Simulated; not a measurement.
H2AlS, SMILES `[AlH-][SH]` (charge -1, multiplicity 1).

Cartesian coordinates (Å):
```xyz
4

Al     1.1296     0.8858    -0.0930
S     -1.2328     0.6131     0.1067
H      1.4422    -0.7716    -0.1273
H     -1.3391    -0.7273     0.1137
```
Charge -1, spin multiplicity 1.

Task: Give the natural occupations of the active orbitals, the CASSCF energy and the corrected energy for the program with frozen-core SC-NEVPT2@CASSCF(2e,2o)/aug-cc-pVTZ // B3LYP-D3(BJ)/def2-TZVPD.

Result: 
The natural occupations comes out as 1.90, 0.10. The CASSCF energy is -640.6853 Ha and the corrected energy is -640.9407 Ha.
